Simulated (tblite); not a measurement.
`CC[Si@H]([SiH3])[SiH2]C`. Computed geometry: GFN2-xTB, gas phase.

```
atom  x, y, z in Å
C1    -2.2425   -1.7401    0.0735
C2    -2.0341   -0.2333    0.0148
Si3   -0.2793    0.2979    0.5697
Si4   -0.1121    2.6094    0.3866
Si5    1.3126   -0.9540   -0.5838
C6     3.0096   -0.1368   -0.3354
H7    -1.5573   -2.2479   -0.6032
H8    -3.2608   -2.0064   -0.2082
H9    -2.0610   -2.1113    1.0801
H10   -2.7812    0.2530    0.6453
H11   -2.2225    0.1109   -1.0044
H12   -0.2272   -0.0727    2.0060
H13   -1.0667    3.3758    1.1925
H14    1.2184    3.0681    0.7958
H15   -0.2936    3.0698   -0.9943
H16    1.4438   -2.3577   -0.1588
H17    1.0634   -1.0190   -2.0339
H18    3.2723   -0.0911    0.7179
H19    3.0166    0.8802   -0.7178
H20    3.7964   -0.6840   -0.8453
```

Question: What is the longest distance between nuclei?

Answer: H8···H20, 7.21 Å; the next longest distance is 6.93 Å.

Question: What is the repulsion energy of the bare nuclei, Σ ZA·ZB/RAB?

Answer: 436.43 Eh over 190 pairs, with full nuclear charges and distances in bohr; the largest single term is 44.61 Eh (Si3 with Si4).

Question: Where is the centre of mass (commonest isotopes), and what is the radius of gyration?

Answer: Mass 134.040 u; centre at (0.081, 0.220, 0.055) Å; Rg = √(Σ m r²/M) = 2.253 Å. As Ia + Ib + Ic = 2 Σ m r², the three principal moments sum to 1360.9 u·Å².

Question: How far apart are these pairs, which share no bond: C1···Si3, Si3···H16, Si4···H12, C6···H13?

Answer: C1···Si3 2.873 Å (2 bonds apart); Si3···H16 3.248 Å (2 bonds apart); Si4···H12 3.135 Å (2 bonds apart); C6···H13 5.594 Å (4 bonds apart).

Question: How far are the heavy atoms from their best plane (unweighted least squares)?

Answer: 0.237 Å rms; C1 0.08, C2 0.22, Si3 0.45, Si4 0.13, Si5 0.25, C6 0.07 Å (magnitudes).

Question: Give the dihedral angles C2–Si3–Si4–H14, H17–Si5–C6–H18, H12–Si3–Si4–H14, H7–C1–C2–H10, C1–C2–Si3–Si4, H10–C2–Si3–Si5.

Answer: C2–Si3–Si4–H14 180° (antiperiplanar); H17–Si5–C6–H18 -178° (antiperiplanar); H12–Si3–Si4–H14 68° (synclinal); H7–C1–C2–H10 176° (antiperiplanar); C1–C2–Si3–Si4 179° (antiperiplanar); H10–C2–Si3–Si5 172° (antiperiplanar). Dihedral signs follow IUPAC: positive where, seen along the central bond, the front bond turns clockwise onto the rear one.

Its GFN2-xTB frequencies are all real (lowest 25 cm⁻¹). One conformer, not necessarily the lowest.

Wall-clock times with 20 atoms in the input: GFN2-xTB harmonic vibrations run, 1.5 s; GFN2-xTB geometry optimisation, 2.1 s. They ran on one thread of Arm Neoverse N1. Each time covers all that its run computed. The hosts were shared with other jobs, which can slow a run.
